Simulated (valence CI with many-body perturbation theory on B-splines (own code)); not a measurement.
Level structure of Bk LVIII

Calculated by valence CI with perturbative core correlation (CI+MBPT): four valence electrons over a frozen Dirac-Fock core [Kr], radial functions for each j: 7 s, 7 p, 8 d, 6 f, 4 g, 1 h, with the one-electron correlation potential Σ1, the two-electron term Σ2, the three-electron term Σ3, Breit, model QED; selected CI, second order for the rest, scaled by the run's own slope (own B-spline code, finite nucleus).

No measured spectrum was set against this ion. As an estimate, large intervals hold to a few tenths of a per cent, small ones and those within an open d or f shell to about a per cent. The list stops below the first excitations out of the core. Only levels of the ground parity were solved; by the run's estimate the other parity begins above the list, which can be wrong where configurations are misplaced.

Levels 1 to 19 of 19, with energies above the lowest level, (4d3/2^4) J=0. "Leading %" is the weight of the configuration and term that name the level; weights of strongly mixed levels are sums over their largest components and can fall short, so below about 35 % the name and the second component can differ from the true leading terms, or belong to a minority configuration. In the jj column 3d3/2^4 stands for four electrons in 3d with j = 3/2. Lifetimes count E1, E2, E3, M1 and M2 decay at the calculated energies, and are blank where another channel may lead or the interval is too uncertain; long ones can be off by a factor of two.

```csv
No.,Configuration,Term,J,E (eV),Leading %,Second component,Lifetime,Leading jj
1,4d⁴,³P,0,0.00,61,23 % 4d⁴ ⁵D,,4d3/2^4 (99 %)
2,4d⁴,⁵D,1,71.13,53,47 % 4d⁴ ³P,229 ns,4d3/2^3 4d5/2 (100 %)
3,4d⁴,³F,4,78.41,27,26 % 4d⁴ ¹G,,4d3/2^3 4d5/2 (100 %)
4,4d⁴,⁵D,2,80.42,24,21 % 4d⁴ ¹D,92.7 μs,4d3/2^3 4d5/2 (98 %)
5,4d⁴,³F,3,82.07,32,20 % 4d⁴ ³G,,4d3/2^3 4d5/2 (99 %)
6,4d⁴,⁵D,2,147.01,61,14 % 4d⁴ ³P,140 ns,4d3/2^2 4d5/2^2 (99 %)
7,4d⁴,⁵D,0,147.35,68,24 % 4d⁴ ¹S,107 ns,4d3/2^2 4d5/2^2 (99 %)
8,4d⁴,³H,4,149.42,41,31 % 4d⁴ ⁵D,228 ns,4d3/2^2 4d5/2^2 (99 %)
9,4d⁴,⁵D,3,150.23,47,26 % 4d⁴ ³G,230 ns,4d3/2^2 4d5/2^2 (98 %)
10,4d⁴,³H,5,152.59,65,34 % 4d⁴ ³G,479 ns,4d3/2^2 4d5/2^2 (100 %)
11,4d⁴,¹I,6,154.67,56,43 % 4d⁴ ³H,,4d3/2^2 4d5/2^2 (100 %)
12,4d⁴,³D,1,155.49,46,37 % 4d⁴ ³P,259 ns,4d3/2^2 4d5/2^2 (99 %)
13,4d⁴,³F,3,156.82,45,24 % 4d⁴ ³G,374 ns,4d3/2^2 4d5/2^2 (99 %)
14,4d⁴,³G,4,157.79,50,42 % 4d⁴ ¹G,1.20 μs,4d3/2^2 4d5/2^2 (99 %)
15,4d⁴,³F,2,158.60,34,29 % 4d⁴ ³P,772 ns,4d3/2^2 4d5/2^2 (99 %)
16,4d⁴,³F,2,165.75,55,27 % 4d⁴ ³P,234 ns,4d3/2^2 4d5/2^2 (99 %)
17,4d⁴,³F,4,168.58,64,31 % 4d⁴ ¹G,858 ns,4d3/2^2 4d5/2^2 (99 %)
18,4d⁴,¹D,2,176.15,53,23 % 4d⁴ ³P,4.72 μs,4d3/2^2 4d5/2^2 (98 %)
19,4d⁴,¹S,0,186.19,58,41 % 4d⁴ ³P,1.09 μs,4d3/2^2 4d5/2^2 (97 %)
```

The ionisation energy to 4d³ ²D3/2 of the next ion comes out as 3631.5 eV (NIST: 3630 ± 6 eV (theoretical)). All 19 levels together are meant to be complete up to 200.10 eV.

Time and hardware: the run behind this took 42 s of wall time on one thread of Arm Neoverse V2. The host was shared with other jobs, which can slow a run.
